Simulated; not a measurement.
A set of 12 reactions (ligand exchange), with CCSD(T)/CBS values in kJ/mol:

```json
{"reaction": "`C[N]([GeH3])[SiH2]O` + `S[SiH](Cl)Cl` → `O[SiH2]S[SiH](Cl)Cl` + `C[NH][GeH3]`", "ΔE": "-2.0"}
{"reaction": "`[NH2][AlH][SiH]1[SiH2]S1` + CH₃NH₂ → `C[NH][AlH][NH2]` + `[SiH2]1[SiH2]S1`", "ΔE": "-56.4"}
{"reaction": "`NBCBr` + H–F → `NBF` + `CBr`", "ΔE": "-114.8"}
{"reaction": "`N[CH]([SiH3])[GeH3]` + `CC[TeH]` → `CC[Te][SiH3]` + `N[CH2][GeH3]`", "ΔE": "-64.6"}
{"reaction": "`CCB(C)[SiH3]` + `N=CS` → `[SiH3]/N=C\\S` + `CBCC`", "ΔE": "-57.3"}
{"reaction": "`N[CH]([SiH3])[GeH3]` + `[OH][In]([Cl])[O][SiH3]` → `[SiH3][O][In]([Cl])[O][SiH3]` + `N[CH2][GeH3]`", "ΔE": "-104.6"}
{"reaction": "`[SiH3][SiH2]SCS` + `N1[SiH2]P1` → `[SiH3]N1[SiH2]P1` + `[SiH3]SCS`", "ΔE": "-68.2"}
{"reaction": "`N[SiH2][NH][AlH][F]` + `CN[SiH3]` → `C[N]([SiH3])[AlH][F]` + `N[SiH2]N`", "ΔE": "3.7"}
{"reaction": "`N=C[SiH3]` + `C=C(S)Cl` → `C=C(Cl)S[SiH3]` + `C=N`", "ΔE": "-70.0"}
{"reaction": "`C#C[SiH2][AlH][SiH3]` + H₂S → `C#C[SiH2]S` + `[AlH2][SiH3]`", "ΔE": "-32.0"}
{"reaction": "`[CH3][AlH][Cl]` + HI → `[CH3][AlH][I]` + HCl", "ΔE": "7.3"}
{"reaction": "`[OH][Sn]([OH])([OH])[Cl]` + H–F → `[OH][Sn]([OH])([OH])[F]` + HCl", "ΔE": "36.6"}
```

Computed with an electronic-structure code on PBE0-D4/def2-TZVP structures; ΔE is electronic, products minus reactants. CCSD(T)/CBS is the MP2 limit (def2-TZVPP, def2-QZVPP) plus CCSD(T) − MP2 in def2-TZVPP, frozen cores. This one scheme is used for every species. Functionals use def2-TZVPP. B3LYP here is the variant with VWN-RPA as its local correlation; programs differ in this. Elements past krypton have def2 core potentials. For Br, Ge, I, In, Sn, Te outer-core shells are correlated without core-valence functions, which leaves a few kJ/mol of doubt a bond. Scalar relativity is left out up to krypton. Each species was taken in one conformer, which may not be the lowest.

Question: Give the mean, mean absolute and largest difference (level minus CCSD(T)/CBS, kJ/mol) for: PBE-D4, r2SCAN-D4, B3LYP-D4, B2PLYP, PBE, r2SCAN, SCS-MP2/def2-TZVPP, CCSD/def2-TZVPP, CCSD(T)/def2-TZVPP, HF/def2-QZVPP, MP2/def2-QZVPP, HF/CBS(def2), MP2/CBS(def2), CCSD/CBS(def2). (Best estimate.)

Answer: Computed: 
```tsv
level	mean	mean absolute	largest
PBE-D4	6.9	9.7	29.2
r2SCAN-D4	1.2	5.5	21.3
B3LYP-D4	-1.1	3.0	-11.2
B2PLYP	-3.6	6.0	-15.2
PBE	5.6	9.9	24.3
r2SCAN	0.8	5.6	19.9
SCS-MP2/def2-TZVPP	-4.6	6.1	-14.7
CCSD/def2-TZVPP	-1.1	4.7	-9.1
CCSD(T)/def2-TZVPP	0.7	2.7	-5.1
HF/def2-QZVPP	-14.1	18.8	-50.0
MP2/def2-QZVPP	-3.3	4.0	-10.2
HF/CBS(def2)	-14.2	18.9	-50.1
MP2/CBS(def2)	-3.3	4.7	-9.1
CCSD/CBS(def2)	-1.8	2.8	-9.8
```

The largest T1 diagnostic in the set is 0.015, for `[OH][In]([Cl])[O][SiH3]` (customary mark 0.02).

CCSD(T)/CBS is a level of theory with its own doubt, and the functionals carry their triple-zeta basis error, so these figures describe this set and don't rank the functionals.

Wall times of runs on species here (2 to 16 atoms): PBE-D4/def2-TZVPP single point (44 runs), 0.2 to 17 s each on 2 to 4 threads, plus one NVIDIA H100 GPU for 2 of the runs; B3LYP-D4/def2-TZVPP single point (44 runs), 0.25 to 25 s each on 2 to 4 threads, plus one NVIDIA H100 GPU for 2 of the runs; r2SCAN-D4/def2-TZVPP single point (44 runs), 0.45 to 25 s each on 2 to 4 threads, plus one NVIDIA H100 GPU for 2 of the runs; MP2/def2-QZVPP single point (35 runs), 4.9 to 46 s each on 2 to 4 threads, plus one NVIDIA H100 GPU for 3 of the runs; PBE0-D4/def2-TZVP relaxation (44 runs), 0.6 s to 3.7 min each on 2 to 4 threads, plus one NVIDIA H100 GPU for 3 of the runs; PBE0-D4/def2-TZVP vibrational analysis (34 runs), 1.2 s to 5.2 min each on 2 to 4 threads. They ran on various AMD EPYC, Arm Neoverse and Intel Xeon processors (where recorded). Some hosts and some GPUs were shared, so the times are rough. The program was a development build.
